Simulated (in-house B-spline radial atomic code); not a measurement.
Inner levels of bohrium as electrons are removed. A shift is the extra binding of the orbital against the neutral atom ([Rn] 5f14 6d3/2(4) 6d5/2(1) 7s2). The density at the nucleus is averaged over the nuclear charge. Computed with a B-spline radial code for spherical atoms: Dirac-Hartree-Fock, jj configuration that fills j = l - 1/2 first, finite nuclei.

A number in brackets counts the electrons of a j subshell.

| ion | configuration | shift of 2p1/2 (eV) | shift of 1s1/2 (eV) | shift of 2s1/2 (eV) | radius of 2p1/2 (bohr) | radius of 1s1/2 (bohr) | radius of 2s1/2 (bohr) | Σ<r²> (bohr²) | change of density at nucleus (bohr⁻³) |
| --- | --- | --- | --- | --- | --- | --- | --- | --- | --- |
| Bh76+ | [Ar] 3d10 4s2 4p1/2(1) | 5388.68 | 5465.39 | 5362.17 | 0.034522 | 0.010695 | 0.043834 | 0.46378 | 880.9 |
| Bh77+ | [Ar] 3d10 4s2 | 5542.25 | 5643.68 | 5515.52 | 0.034516 | 0.010694 | 0.043822 | 0.40686 | -18985.9 |
| Bh78+ | [Ar] 3d10 4s1 | 5693.47 | 5807.99 | 5660.39 | 0.034507 | 0.010694 | 0.043819 | 0.34816 | -143792 |
| Bh79+ | [Ar] 3d10 | 5845.65 | 5973.47 | 5806.15 | 0.034498 | 0.010694 | 0.043814 | 0.29015 | -270510 |
| Bh80+ | [Ar] 3d3/2(4) 3d5/2(5) | 6106.38 | 6235.72 | 6061.45 | 0.034488 | 0.010694 | 0.043797 | 0.27318 | -263032 |
| Bh81+ | [Ar] 3d3/2(4) 3d5/2(4) | 6369.42 | 6500.39 | 6318.91 | 0.034478 | 0.010694 | 0.04378 | 0.25654 | -255452 |
| Bh82+ | [Ar] 3d3/2(4) 3d5/2(3) | 6634.75 | 6767.48 | 6578.51 | 0.034468 | 0.010694 | 0.043763 | 0.24022 | -247768 |
| Bh83+ | [Ar] 3d3/2(4) 3d5/2(2) | 6902.39 | 7036.98 | 6840.26 | 0.034458 | 0.010694 | 0.043745 | 0.22423 | -239981 |
| Bh84+ | [Ar] 3d3/2(4) 3d5/2(1) | 7172.33 | 7308.9 | 7104.14 | 0.034447 | 0.010694 | 0.043726 | 0.20855 | -232090 |
| Bh85+ | [Ar] 3d3/2(4) | 7444.56 | 7583.24 | 7370.16 | 0.034436 | 0.010694 | 0.043708 | 0.19317 | -224096 |
| Bh86+ | [Ar] 3d3/2(3) | 7727.26 | 7878.41 | 7652.62 | 0.03441 | 0.010694 | 0.043684 | 0.17921 | -214767 |
| Bh87+ | [Ar] 3d3/2(2) | ? | ? | ? | ? | ? | ? | ? | ? |
| Bh88+ | [Ar] 3d3/2(1) | ? | ? | ? | ? | ? | ? | ? | ? |
| Bh89+ | [Ne] 3s2 3p6 | 8589.72 | 8780.54 | 8514.12 | 0.034328 | 0.010694 | 0.04361 | 0.13897 | -186017 |
| Bh90+ | [Ne] 3s2 3p1/2(2) 3p3/2(3) | 8864.83 | 9082.61 | 8775.52 | 0.034301 | 0.010694 | 0.043585 | 0.12138 | -175040 |
| Bh91+ | [Ne] 3s2 3p1/2(2) 3p3/2(2) | 9141.69 | 9386.81 | 9038.51 | 0.034274 | 0.010693 | 0.043559 | 0.10402 | -163954 |
| Bh92+ | [Ne] 3s2 3p1/2(2) 3p3/2(1) | 9420.33 | 9693.14 | 9303.08 | 0.034247 | 0.010692 | 0.043534 | 0.086889 | -152759 |
| Bh93+ | [Ne] 3s2 3p1/2(2) | 9700.72 | 10001.6 | 9569.23 | 0.03422 | 0.010691 | 0.043508 | 0.069986 | -141456 |
| Bh94+ | [Ne] 3s2 3p1/2(1) | 10010.1 | 10397.4 | 9878.9 | 0.034218 | 0.010688 | 0.043462 | 0.057716 | -206126 |
| Bh95+ | [Ne] 3s2 | ? | ? | ? | ? | ? | ? | ? | ? |
| Bh96+ | [Ne] 3s1 | 10623.3 | 11143.3 | 10468.8 | 0.034155 | 0.010685 | 0.043415 | 0.031894 | -670137 |
| Bh97+ | [He] 2s2 2p6 | 10926.8 | 11492.4 | 10748.3 | 0.034124 | 0.010684 | 0.043392 | 0.018314 | -1.07359e+06 |

Task: Fill in the row of Bh87+.

Result: shift of 2p1/2 (eV): 8012.35; shift of 1s1/2 (eV): 8176.34; shift of 2s1/2 (eV): 7937.44; radius of 2p1/2 (bohr): 0.034383; radius of 1s1/2 (bohr): 0.010694; radius of 2s1/2 (bohr): 0.04366; Σ<r²> (bohr²): 0.16553; change of density at nucleus (bohr⁻³): -205311.

Task: Fill in the row of Bh88+.

Result: shift of 2p1/2 (eV): 8299.84; shift of 1s1/2 (eV): 8477.05; shift of 2s1/2 (eV): 8224.6; radius of 2p1/2 (bohr): 0.034355; radius of 1s1/2 (bohr): 0.010694; radius of 2s1/2 (bohr): 0.043635; Σ<r²> (bohr²): 0.15212; change of density at nucleus (bohr⁻³): -195728.

Task: Fill in the row of Bh95+.

Result: shift of 2p1/2 (eV): 10321.5; shift of 1s1/2 (eV): 10796.5; shift of 2s1/2 (eV): 10190.6; radius of 2p1/2 (bohr): 0.034186; radius of 1s1/2 (bohr): 0.010686; radius of 2s1/2 (bohr): 0.043417; Σ<r²> (bohr²): 0.04563; change of density at nucleus (bohr⁻³): -272128.

Cost: 23 timed runs behind this needed 0.12 to 2.4 s of wall time each (median 0.32 s), on one thread (processor not recorded).
